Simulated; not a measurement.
Input (RI-MP2/def2-QZVPP):
A basis named .json is the Basis Set Exchange file of that set.

Input:
```yaml
crystal:
  periodic: [false, false, false]
  atoms:
    - {symbol: In, position_ang: [1.27230024, 0.09623716, -0.01291299]}
    - {symbol: I, position_ang: [-0.74208703, 1.79321673, -1.46642343]}
    - {symbol: I, position_ang: [-0.43419054, -1.88219071, 1.47836185]}
basis:
  gaussian:
    orbitals: def2-QZVPP.json
    fitting: {mean_field: def2-universal-jkfit, correlation: def2-QZVPP-RIFIT.json}
total_charge: -1
magnetization: {spin_polarized: false}
correlation: {method: mp2, electrons: outside_noble_gas}
```

End of the output:

```
integrals: 0.33 GiB planned
654 factors; integrals over basis functions are off by at most 9.5e-1 eV
mean field: 0.97 GiB planned
mean field evaluation 1: about -21299.2337 eV, gradient 1.1e1 eV
mean field evaluation 2: about -21299.5549 eV, gradient 7.8e0 eV
mean field evaluation 4: about -21299.6691 eV, gradient 6.5e-1 eV
mean field evaluation 8: about -21299.6739 eV, gradient 2.0e-6 eV
mean field -21299.67394529 eV, -782.7485800518 hartree, gradient 2.0e-6 eV, S^2 0.000000; 0 other end points of the search recorded, 0 dependent functions left out
27 core orbitals not correlated
828 factors; their error is unknown
reference -21299.67394529 eV, -782.7485800518 hartree; 9, 9 occupied and 210, 210 virtual orbitals, 828 factors
second order -10.27929674 eV of doubles, -0.00000000 eV of singles
Total energy: -21309.95324203 eV, -783.1263372394 hartree
```
